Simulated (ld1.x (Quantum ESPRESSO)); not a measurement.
**Scattering properties, TM potential for W**

ld1.x (Quantum ESPRESSO) 7.5 input, shortened:

```
&input
   title='W', zed=74., rel=1, dft='PBE', iswitch=3,
   config='[Xe] 4f14 5d4 6s1 6p1'
 /
 &inputp
   pseudotype=2, tm=.true., lloc=1,
   nlcc=.false.
 /
3
6S  1  0   1.00   0.00  2.60  2.60  0.0
5D  3  2   4.00   0.00  1.90  1.90  0.0
5P  2  1   6.00   0.00  1.30  1.30  0.0
 &test
   configts(1)='5p6 5d4 6s1 6p1'
 /
```

Occupied shells without a wave of their own: 6p. They enter only through the test configuration that unscreens the potential.

The phase is arctan(r·u′/u) with u = r·R(r), unwrapped; energies in Ry, scanned from -5 to 5 Ry. A pole is an energy at which the radial function vanishes at the test radius. The pseudo phase is shifted by a multiple of π to meet the all-electron one at the reference energy, and phase errors are pseudo minus all-electron; the curves can meet again beyond the range given. Levels narrower than the energy grid can be missing from the lists of poles.

Question: For each channel, where are the poles, and over which energies does the pseudopotential scatter like the atom?

Answer:

```
channel  radius (bohr)  reference energy (Ry)  poles, all-electron  poles, pseudo  unbroken range about the reference energy with phases within 0.05 rad  phase error 1 Ry above the reference energy (rad)
      s           2.86                  -0.50                 1.31    -0.62, 1.45                                                            -0.6 to 3.6                                             +0.017
      p           2.86                  -3.29          -3.25, 2.75    -3.25, 2.69                                                        the whole range                                             -0.000
      d           2.86                  -0.43                -0.02          -0.02                                                        the whole range                                             -0.000
```

Note: ghost state, extra bound levels that the all-electron valence spectrum of the same l lacks: s at -8.5 eV. A true bound ghost makes a file unfit for plane-wave use.

Phases in the s channel:

```
E (Ry)  all-electron  pseudo
 -5.00         1.398   4.536
 -4.74         1.391   4.529
 -4.48         1.384   4.522
 -4.22         1.377   4.515
 -3.96         1.368   4.506
 -3.70         1.358   4.496
 -3.44         1.346   4.484
 -3.18         1.333   4.470
 -2.92         1.317   4.453
 -2.66         1.297   4.433
 -2.40         1.272   4.407
 -2.14         1.241   4.374
 -1.88         1.198   4.329
 -1.62         1.137   4.264
 -1.36         1.041   4.164
 -1.10         0.875   3.989
 -0.84         0.545   3.642
 -0.58        -0.101  -0.077
 -0.32        -0.774  -0.763
 -0.06        -1.129  -1.111
  0.20        -1.306  -1.288
  0.46        -1.409  -1.391
  0.72        -1.476  -1.459
  0.98        -1.524  -1.508
  1.24        -1.562  -1.546
  1.50        -1.594  -1.577
  1.76        -1.621  -1.604
  2.02        -1.648  -1.629
  2.28        -1.674  -1.653
  2.54        -1.701  -1.678
  2.80        -1.730  -1.704
  3.06        -1.765  -1.734
  3.32        -1.807  -1.770
  3.58        -1.863  -1.816
  3.84        -1.942  -1.879
  4.10        -2.066  -1.974
  4.36        -2.287  -2.140
  4.62        -2.718  -2.474
  4.88        -3.398  -3.148
```

The run behind this took 7.2 s of wall time on one thread (processor not recorded).
